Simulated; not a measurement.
Neutral copper, configuration [Ar] 3d10 4s1.

Calculated with a radial shooting solver on a logarithmic mesh with Libxc functionals: scalar-relativistic Kohn-Sham, PW91, spin-polarised, spherical densities, finite nucleus; open shells are filled with parallel spins first; Fermi nuclear charge, rms radius 3.8823 fm.

Energy parts (hartree):
part                       energy
total                 -1655.25836
kinetic                1679.83455
electron-nucleus      -3985.27083
Hartree                 718.14186
exchange-correlation    -67.96393

Orbitals (lengths in bohr, moments of r in powers of bohr; r(90%) holds 90 % of the orbital's charge):
| orbital | occ. | eigenvalue (hartree) | <r> | <r^2> | r(90%) |
|---|---|---|---|---|---|
| 1s up | 1 | -325.3372 | 0.05213 | 0.003656 | 0.0931 |
| 1s down | 1 | -325.3361 | 0.05213 | 0.003656 | 0.0931 |
| 2s up | 1 | -39.04994 | 0.2352 | 0.06527 | 0.364 |
| 2s down | 1 | -39.05139 | 0.2352 | 0.06528 | 0.364 |
| 2p up | 3 | -33.71064 | 0.2064 | 0.05226 | 0.338 |
| 2p down | 3 | -33.71152 | 0.2064 | 0.05226 | 0.338 |
| 3s up | 1 | -4.21186 | 0.7121 | 0.5868 | 1.07 |
| 3s down | 1 | -4.21371 | 0.7118 | 0.5860 | 1.07 |
| 3p up | 3 | -2.65009 | 0.7498 | 0.6660 | 1.16 |
| 3p down | 3 | -2.65125 | 0.7489 | 0.6640 | 1.16 |
| 3d up | 5 | -0.18862 | 1.062 | 1.630 | 1.95 |
| 3d down | 5 | -0.18248 | 1.032 | 1.517 | 1.87 |
| 4s up | 1 | -0.18647 | 2.896 | 9.905 | 4.51 |
| 4s down | 0 | -0.15095 | 2.960 | 10.40 | 4.67 |
| 4p up | 0 | -0.03733 | 4.848 | 28.69 | 7.87 |

The highest occupied level is 3d down at -4.966 eV. Spin moment in Bohr magnetons: 1. The density falls to 0.001 e/bohr^3 at r = 4.08 bohr.

Cost: the calculation behind this took 0.4 s (wall time) on one thread (processor not recorded).
